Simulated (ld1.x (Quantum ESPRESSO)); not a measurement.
**Nd: TM pseudisation with PBE, scalar-relativistic reference atom.**

The input file (ld1.x (Quantum ESPRESSO) 7.5):

```
&input
   title='Nd', zed=60., rel=1, dft='PBE', iswitch=3,
   config='[Xe] 4f4 5d0 6s1.5 6p0.5',
   nld=4, rlderiv=3.05, eminld=-4.0, emaxld=5.0, deld=0.02
 /
 &inputp
   pseudotype=2, tm=.true., lloc=-1, rcloc=2.60,
   nlcc=.false.,
   file_pseudopw='Nd.UPF', file_wfcaegen='ae.wfc', file_wfcncgen='nc.wfc', file_beta='beta', file_chi='chi'
 /
4
6S  1  0   1.50   0.00  1.75  1.75  0.0
5P  2  1   6.00   0.00  2.80  2.80  0.0
5D  3  2   0.00   0.00  2.75  2.75  0.0
4F  4  3   4.00   0.00  0.90  0.90  0.0
 &test
   configts(1)='4f4 5p6 5d0 6s1.5 6p0.5'
 /
```

Command:

```bash
ld1.x < Nd.in > Nd.out
```

Output (shortened: banner, matrices, multipoles, cross overlaps and the repeated all-electron block are left out):

```
[... start of the log left out ...]
      Local pseudo, rcloc= 2.600 Estimated cut-off energy=     3.68 Ry

      Wfc   6S  rcut= 1.743  Using Troullier-Martins method

      Wfc   5P  rcut= 2.803  Using Troullier-Martins method

      Wfc   5D  rcut= 2.734  Using Troullier-Martins method

      Wfc   4F  rcut= 0.910  Using Troullier-Martins method

       Warning: n=1, l=0 expected 0 nodes, found 3
       Setting wfc to zero for this iteration
       (This warning will only be printed once per wavefunction)

     ------------------- End of pseudopotential generation -------------------

     Computing logarithmic derivative in   3.04021

       Warning: n=4, l=3 expected 0 nodes, found 1
       Setting wfc to zero for this iteration
       (This warning will only be printed once per wavefunction)

       Warning: n=2, l=1 expected 0 nodes, found 1
       Setting wfc to zero for this iteration
       (This warning will only be printed once per wavefunction)

       Warning: n=3, l=1 expected 1 nodes, found 3
       Setting wfc to zero for this iteration
       (This warning will only be printed once per wavefunction)

 %%%%%%%%%%%%%%%%%%%%%%%%%%%%%%%%%%%%%%%%%%%%%%%%%%%%%%%%%%%%%%%%%%%%%%%%%%%%%%
     Error in routine run_pseudo (1):
     Errors in PS-KS equation
 %%%%%%%%%%%%%%%%%%%%%%%%%%%%%%%%%%%%%%%%%%%%%%%%%%%%%%%%%%%%%%%%%%%%%%%%%%%%%%

     stopping ...
```

The run stopped because the pseudo-atom solver did not find the valence states with the expected number of nodes, which is the usual sign of a ghost state.

The run took about 0.96 s on one core of a shared server CPU.
